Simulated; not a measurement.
# Molecular dynamics of Si16O

The input (input.yaml):

```yaml
crystal:
  lattice:
    - [0.0, 5.43, 5.43]
    - [5.43, 0.0, 5.43]
    - [5.43, 5.43, 0.0]
  atoms:
    - { symbol: Si, position: [0.01090932, -0.05559105, 0.00414276] }
    - { symbol: Si, position: [0.1369044, 0.07876465, 0.11475084] }
    - { symbol: Si, position: [-0.01707431, 0.04908041, 0.47203628] }
    - { symbol: Si, position: [0.12294443, 0.12358425, 0.6292555] }
    - { symbol: Si, position: [-0.01284359, 0.5484869, -0.0434451] }
    - { symbol: Si, position: [0.14416574, 0.57275595, 0.13082034] }
    - { symbol: Si, position: [0.00332625, 0.49938225, 0.50198673] }
    - { symbol: Si, position: [0.11664594, 0.67755673, 0.58546627] }
    - { symbol: Si, position: [0.50175939, 0.00076325, -0.00309718] }
    - { symbol: Si, position: [0.6377202, 0.10965667, 0.12549147] }
    - { symbol: Si, position: [0.49788716, -0.00071618, 0.49966475] }
    - { symbol: Si, position: [0.60876182, 0.14132774, 0.62106404] }
    - { symbol: Si, position: [0.51720565, 0.48519789, -0.002257] }
    - { symbol: Si, position: [0.62139459, 0.6314952, 0.12307871] }
    - { symbol: Si, position: [0.48971939, 0.51671356, 0.49643535] }
    - { symbol: Si, position: [0.62838371, 0.62472679, 0.62377885] }
    - { symbol: O, position: [0.05314021, 0.3141064, 0.93942638] }
magnetization:
  spin_polarized: true
basis:
  ecutwfc: 420.0
kpoints:
  mp_grid: { grid: [2, 2, 2] }
hamiltonian:
  xc: pbe
  pseudopotentials: { kind: paw, paw: { folder: soft_1 } }
scf:
  occupations: { method: fermi_dirac, width: 0.05 }
  lower_state_search: "off"
md:
  timestep: 1.5
  n_steps: 150
  ensemble: nvt_langevin
  temperature: 600.0
  initial_velocities: maxwell_boltzmann
  seed: 777573
  friction: 0.02
```

Run as:

```bash
$ dft run input.yaml --threads 1 --pin off --max-ram 3072MiB --backend cpu --events-out ev --progress --plain --runs-dir out
```

It starts from a relaxed structure.

Output, in part (step lines):

```
md step     0: t =     0.00 fs  T =   564.7 K  F+E_penalty+E_count = -10738.86964519 eV  E_kin = 1.240896 eV  (12 SCF iters)
md step     1: t =     1.50 fs  T =   579.1 K  F+E_penalty+E_count = -10738.85462463 eV  E_kin = 1.272448 eV  (6 SCF iters)
md step     2: t =     3.00 fs  T =   562.6 K  F+E_penalty+E_count = -10738.81092099 eV  E_kin = 1.236189 eV  (6 SCF iters)
md step     3: t =     4.50 fs  T =   566.6 K  F+E_penalty+E_count = -10738.74116551 eV  E_kin = 1.244982 eV  (6 SCF iters)
md step     4: t =     6.00 fs  T =   530.2 K  F+E_penalty+E_count = -10738.65195179 eV  E_kin = 1.165020 eV  (6 SCF iters)
md step     5: t =     7.50 fs  T =   532.7 K  F+E_penalty+E_count = -10738.55532535 eV  E_kin = 1.170459 eV  (6 SCF iters)
md step     6: t =     9.00 fs  T =   470.3 K  F+E_penalty+E_count = -10738.46209500 eV  E_kin = 1.033349 eV  (6 SCF iters)
md step     7: t =    10.50 fs  T =   420.7 K  F+E_penalty+E_count = -10738.38238646 eV  E_kin = 0.924547 eV  (7 SCF iters)
[... lines left out ...]
md step   149: t =   223.50 fs  T =   674.8 K  F+E_penalty+E_count = -10737.62889571 eV  E_kin = 1.482861 eV  (6 SCF iters)
md step   150: t =   225.00 fs  T =   632.2 K  F+E_penalty+E_count = -10737.62830162 eV  E_kin = 1.389261 eV  (6 SCF iters)
```

The steps, from the saved trajectory:

```tsv
time (fs)	T (K)	potential energy less start (eV)
0	565	0.000
7.5	533	0.314
15	349	0.703
22.5	404	0.928
30	377	0.986
37.5	381	0.961
45	431	0.858
52.5	487	0.854
60	588	0.858
67.5	567	0.927
75	467	1.085
82.5	593	1.154
90	563	1.251
97.5	577	1.180
105	490	1.305
112.5	548	1.281
120	514	1.231
127.5	523	1.280
135	662	1.267
142.5	534	1.489
150	599	1.450
157.5	603	1.422
165	416	1.543
172.5	509	1.466
180	519	1.527
187.5	591	1.359
195	568	1.398
202.5	587	1.360
210	534	1.379
217.5	612	1.281
225	632	1.241
```

The run went to its last step. A run of 0.23 ps of so small a system gives no equilibrium averages. Limits of this set-up: coarse k mesh, a small cell, in which the defect meets its images.

Mean squared displacements from the first frame to the last, about the centre of mass: Si 0.10 Å², O 0.62 Å².

Last frame:

```xyz
17
Lattice="0.0000 5.4300 5.4300 5.4300 0.0000 5.4300 5.4300 5.4300 0.0000" Properties=species:S:1:pos:R:3
Si -0.410 0.140 -0.517
Si 1.079 1.407 0.813
Si 2.749 2.656 -0.210
Si 3.877 4.315 1.349
Si 2.671 -0.026 2.798
Si 3.707 1.817 3.696
Si 5.471 3.196 2.627
Si 6.734 4.290 4.230
Si 0.081 2.470 2.644
Si 1.149 3.973 4.132
Si 2.547 5.328 2.929
Si 4.091 6.561 4.084
Si 2.586 2.633 5.624
Si 4.000 3.876 6.996
Si 5.367 5.374 5.725
Si 6.631 6.848 7.000
O 7.312 5.445 1.402
```

Run time: 15 min on 1 thread of Arm Neoverse V2 (shared host), peak memory 0.62 GiB.
